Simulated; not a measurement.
Cost and result up the ladder for Au(CO)(SeMe) (C2H3AuOSe) (8 atoms). Charge 0, multiplicity 1. Geometry: PBE-D4/def2-SVP.

```xyz
8

Au   -1.4146    0.5455   -0.3184
C    -3.0368    0.8788    0.6841
O    -3.9894    1.0647    1.3037
Se    0.5760    0.1433   -1.6035
C     1.7849   -0.5592   -0.1968
H     1.9475    0.1924    0.5963
H     2.7462   -0.7712   -0.7015
H     1.3862   -1.4942    0.2360
```

The program on 2 threads of Arm Neoverse V1 on a shared host. Times are rough, and most runs start from the orbitals of an earlier one. ωB97M-V/def2-TZVP serves as the yardstick here, not as an exact answer. Differences are given only for rows in sets of like size (and for xTB, whose basis is part of the method), since another set adds its own error. Binding counts from free atoms at the same level (Au doublet, C triplet, O triplet, Se triplet, H doublet; other spins of the atoms weren't run), without zero-point energy or a counterpoise term.

In the def2 sets Au takes a core potential; there is no spin–orbit coupling. HSE06 is defined as in plane-wave codes, on full-range PBE exchange. Correlated methods freeze 12 core orbitals; core or outer-core shells of Au, Se are correlated, in sets that lack core-valence functions. The rows differ in basis, and correlated rows in double-zeta sets carry the largest basis error.

Correlated methods converge slowly with the basis, most of all in double-zeta sets.

```
                            level  functions  wall time  binding energy per atom (eV)  difference from ωB97M-V/def2-TZVP (eV)                         remarks
                  PBE-D4/def2-SVP        121      2.1 s                          4.09                                       –                               –
                BLYP-D4/def2-TZVP        199      4.1 s                          3.94                                    0.05                               –
   PBE-D4/def2-TZVP (with forces)        199      4.7 s                          4.07                                    0.18                               –
                    MP2/def2-TZVP        199      4.9 s                          3.95                                    0.07  test for broken spin undecided
                PBE-D4/def2-TZVPD        241      6.5 s                          4.07                                    0.19                               –
               HSE06-D4/def2-TZVP        199      6.5 s                          3.92                                    0.03                               –
r2SCAN-D4/def2-TZVP (with forces)        199        9 s                          3.96                                    0.07                               –
               PBE0-D4/def2-TZVPD        241      9.5 s                          3.92                                    0.03                               –
             r2SCAN0-D4/def2-TZVP        199       10 s                          3.83                                   -0.06                               –
             r2SCAN-D4/def2-TZVPD        241       11 s                          3.96                                    0.08                               –
                ωB97X-V/def2-TZVP        199       17 s                          3.90                                    0.01                               –
                 B97M-V/def2-TZVP        199       18 s                          3.88                                    0.00                               –
                ωB97M-V/def2-TZVP        199       22 s                          3.89                                    0.00                               –
                 CCSD(T)/def2-SVP        121       48 s                          3.70                                       –                               –
```
